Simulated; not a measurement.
The first iterations of a band of ClGeH3O (6 atoms, charge 0, multiplicity 1).

Method: RKS PBE0-D4/def2-SVP.

```yaml
movable_images: 7
climbing_image: yes
spring: 5.0 eV/Å²
optimiser: quadratic models (default)
start_path: through a guess of the saddle point
force_threshold: 0.05 eV/Å
iteration_limit: 60
end_points: relaxed
```

First end point:

```xyz
6
Properties=species:S:1:pos:R:3
Ge 0.273 -0.062 -0.018
Cl 0.447 0.113 2.132
H 1.660 0.078 -0.642
O -0.656 1.306 -0.639
H -1.548 1.354 -0.280
H -0.441 -1.396 -0.284
```

Last end point:

```xyz
6
Properties=species:S:1:pos:R:3
Ge -0.186 -0.416 -0.988
Cl 1.390 -0.083 1.495
H 2.333 0.555 0.891
O -0.941 1.210 -0.902
H -1.672 1.270 -0.278
H -1.188 -1.144 0.052
```

| iteration | highest image above the first end (eV) | largest band force component (eV/Å) |
| --- | --- | --- |
| 1 | 3.744 | 6.852 |
| 2 | 2.767 | 2.514 |
| 3 | 2.323 | 0.867 |
| 4 | 2.413 | 1.400 |
| 5 | 2.353 | 1.020 |

Problem. Does the band converge within its limit, and where does its top end?

Solution. The forces met the threshold. It ended after 15 iterations with the highest image 2.306 eV above the first end. A vibrational analysis at the climbing image gives one clearly imaginary mode, 923i cm⁻¹: a first-order saddle point. The orbitals stay closed-shell, which can raise the energy where a bond breaks towards radicals; this wasn't checked here.

Run time: 2.6 min on 1 thread of Intel(R) Xeon(R) 6975P-C (Granite Rapids), with other jobs on the host, peak memory 0.19 GiB.
